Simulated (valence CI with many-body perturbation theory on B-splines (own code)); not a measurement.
**E1 transitions of Og XXXVIII**

Computed by valence CI with perturbative core correlation (CI+MBPT): three valence electrons over a frozen Dirac-Fock core [Xe] 4f14 5d10, radial functions for each j: 8 s, 8 p, 9 d, 9 f, 6 g, 3 h, 2 i, with the one-electron correlation potential Σ1, the two-electron term Σ2, the three-electron term Σ3, Breit, model QED; selected CI, second order for the rest (own B-spline code, finite nucleus).

The last digits are not significant, and no measured levels were compared; by estimate large intervals hold to a few tenths of a per cent, small ones and those within an open d or f shell to about a per cent. The start configuration was taken from a lighter ion of the sequence.

Lines 51 to 100 of 194 in falling wavelength, among levels below 499860 cm⁻¹, chosen from the strongest by gf and those to the six lowest levels. Wavelengths and rates use the calculated energies. Electric multipoles are in the length gauge, E1 and E2 with the static RPA response of the core. Weak lines are less certain than strong ones. Lines between different terms over intervals too small for the method are left out, as are lines whose strength nearly cancels. The highest levels of a list are the least certain.

Levels are named by their leading jj configuration (3d3/2^4 stands for four electrons in 3d with j = 3/2), which in mixed levels can hold well under half, so a name can repeat and another be missing. Letters in brackets count levels of one name in rising energy.

```tsv
λ vac (Å)	Upper	Lower	A (s⁻¹)	log gf	Branch %
662.4	(5f5/2^2 6s) J=5/2	(5f5/2^2 5f7/2) J=5/2 [a]	6.20e+04	-4.61	3.0
649.8	(5f7/2^2 6s) J=7/2	(5f5/2 5f7/2^2) J=5/2 [c]	3.29e+04	-4.78	0.8
645.0	(5f5/2 5f7/2 6s) J=11/2 [b]	(5f5/2 5f7/2^2) J=9/2 [b]	1.17e+04	-5.06	0.6
638.1	(5f5/2 5f7/2 6s) J=3/2 [b]	(5f5/2 5f7/2^2) J=1/2	6.98e+04	-4.77	1.0
635.1	(5f5/2 5f7/2 6s) J=1/2	(5f5/2 5f7/2^2) J=3/2 [b]	1.96e+05	-4.63	2.8
628.0	(5f5/2 5f7/2 6s) J=9/2 [b]	(5f5/2^2 5f7/2) J=7/2 [c]	9.07e+04	-4.27	4.5
626.4	(5f5/2 5f7/2 6s) J=5/2 [a]	(5f5/2^2 5f7/2) J=7/2 [c]	9.59e+04	-4.47	5.5
620.0	(5f5/2^2 6s) J=9/2	(5f5/2^2 5f7/2) J=11/2 [a]	4.50e+02	-6.59	0.2
616.9	(5f5/2 5f7/2 6s) J=13/2	(5f5/2 5f7/2^2) J=15/2	9.34e+03	-5.13	0.6
609.7	(5f5/2 5f7/2 6s) J=5/2 [b]	(5f5/2 5f7/2^2) J=7/2 [a]	2.68e+04	-5.05	1.0
609.2	(5f5/2 5f7/2 6s) J=3/2 [b]	(5f5/2 5f7/2^2) J=5/2 [a]	9.44e+04	-4.68	1.4
606.2	(5f5/2 5f7/2 6s) J=7/2 [b]	(5f5/2^2 5f7/2) J=7/2 [c]	5.99e+04	-4.58	2.0
600.4	(5f5/2 5f7/2 6s) J=1/2	(5f5/2 5f7/2^2) J=1/2	1.09e+05	-4.93	1.5
586.4	(5f7/2^2 6s) J=5/2	(5f5/2 5f7/2^2) J=5/2 [c]	2.57e+04	-5.10	0.6
572.8	(5f5/2 5f7/2 6s) J=3/2 [b]	(5f5/2 5f7/2^2) J=3/2 [a]	1.15e+05	-4.65	1.7
544.5	(5f5/2 5f7/2 6s) J=13/2	(5f5/2 5f7/2^2) J=13/2 [a]	2.26e+04	-4.85	1.5
542.3	(5f5/2 5f7/2 6s) J=1/2	(5f5/2 5f7/2^2) J=3/2 [a]	7.27e+05	-4.19	10.3
536.0	(5f7/2^2 6s) J=9/2	(5f5/2 5f7/2^2) J=9/2 [c]	1.60e+05	-4.16	9.4
530.2	(5f7/2^2 6s) J=7/2	(5f5/2 5f7/2^2) J=7/2 [c]	1.92e+04	-5.19	0.5
526.1	(5f5/2 5f7/2 6s) J=11/2 [a]	(5f5/2^2 5f7/2) J=9/2 [b]	1.26e+05	-4.20	27.5
524.0	(5f5/2 5f7/2 6s) J=11/2 [b]	(5f5/2 5f7/2^2) J=13/2 [a]	8.39e+04	-4.38	4.1
519.3	(5f5/2 5f7/2 6s) J=9/2 [a]	(5f5/2^2 5f7/2) J=9/2 [b]	2.66e+04	-4.97	4.6
512.8	(5f5/2^2 6s) J=7/2	(5f5/2^3) J=5/2	1.73e+02	-7.26	0.3
509.9	(5f5/2 5f7/2 6s) J=7/2 [a]	(5f5/2^2 5f7/2) J=9/2 [b]	2.88e+04	-5.05	2.7
505.3	(5f5/2^2 6s) J=1/2	(5f5/2^2 5f7/2) J=3/2 [a]	9.09e+04	-5.16	30.7
505.1	(5f7/2^2 6s) J=11/2	(5f5/2 5f7/2^2) J=9/2 [c]	1.20e+04	-5.26	0.3
503.5	(5f7/2^2 6s) J=9/2	(5f5/2 5f7/2^2) J=7/2 [b]	2.28e+05	-4.06	13.4
502.5	(5f7/2^2 6s) J=7/2	(5f5/2 5f7/2^2) J=9/2 [c]	7.66e+05	-3.63	19.8
495.5	(5f5/2 5f7/2 6s) J=11/2 [a]	(5f5/2^2 5f7/2) J=11/2 [b]	1.07e+05	-4.32	23.4
489.5	(5f5/2 5f7/2 6s) J=9/2 [a]	(5f5/2^2 5f7/2) J=11/2 [b]	2.98e+05	-3.97	51.0
487.3	(5f7/2^2 6s) J=5/2	(5f5/2 5f7/2^2) J=7/2 [c]	2.63e+04	-5.25	0.6
487.3	(5f5/2 5f7/2 6s) J=9/2 [b]	(5f5/2^2 5f7/2) J=9/2 [b]	1.17e+05	-4.38	5.8
474.0	(5f5/2 5f7/2 6s) J=7/2 [b]	(5f5/2^2 5f7/2) J=9/2 [b]	3.04e+04	-5.09	1.0
473.0	(5f5/2 5f7/2 6s) J=7/2 [a]	(5f5/2^2 5f7/2) J=5/2 [b]	1.78e+05	-4.32	16.7
468.8	(5f7/2^2 6s) J=13/2	(5f5/2 5f7/2^2) J=13/2 [b]	3.68e+05	-3.77	20.2
465.0	(5f5/2^2 6s) J=3/2	(5f5/2^3) J=5/2	4.97e+05	-4.19	39.1
463.0	(5f5/2 5f7/2 6s) J=9/2 [a]	(5f5/2^2 5f7/2) J=7/2 [b]	3.27e+04	-4.98	5.6
462.3	(5f7/2^2 6s) J=13/2	(5f5/2 5f7/2^2) J=11/2 [b]	2.13e+04	-5.02	1.2
461.0	(5f5/2 5f7/2 6s) J=9/2 [b]	(5f5/2^2 5f7/2) J=11/2 [b]	2.15e+05	-4.16	10.8
448.4	(5f5/2^2 6s) J=5/2	(5f5/2^3) J=5/2	7.99e+04	-4.84	3.8
441.9	(5f5/2 5f7/2 6s) J=7/2 [b]	(5f5/2^2 5f7/2) J=5/2 [b]	2.11e+05	-4.31	6.9
438.9	(5f7/2^2 6s) J=11/2	(5f5/2 5f7/2^2) J=13/2 [b]	9.07e+05	-3.50	20.2
438.6	(5f5/2 5f7/2 6s) J=11/2 [a]	(5f5/2^2 5f7/2) J=13/2	3.58e+04	-4.91	7.8
437.3	(5f5/2 5f7/2 6s) J=9/2 [b]	(5f5/2^2 5f7/2) J=7/2 [b]	4.08e+04	-4.93	2.0
433.2	(5f7/2^2 6s) J=11/2	(5f5/2 5f7/2^2) J=11/2 [b]	5.62e+04	-4.72	1.2
429.2	(5f5/2 5f7/2 6s) J=7/2 [a]	(5f5/2^2 5f7/2) J=7/2 [a]	1.51e+05	-4.48	14.2
429.0	(5f5/2 5f7/2 6s) J=11/2 [b]	(5f5/2^2 5f7/2) J=9/2 [b]	1.69e+04	-5.25	0.8
424.3	(5f5/2 5f7/2 6s) J=7/2 [a]	(5f5/2^2 5f7/2) J=5/2 [a]	1.76e+05	-4.42	16.5
424.2	(5f7/2^2 6s) J=5/2	(5f5/2 5f7/2^2) J=5/2 [b]	4.14e+05	-4.17	10.0
424.1	(5f5/2^2 6s) J=3/2	(5f5/2^3) J=3/2	7.57e+05	-4.09	59.7
```

Run time: the calculation behind this took 2.8 min on one thread of Intel Xeon Platinum 8488C (Sapphire Rapids). The host was shared with other jobs, which can slow a run.
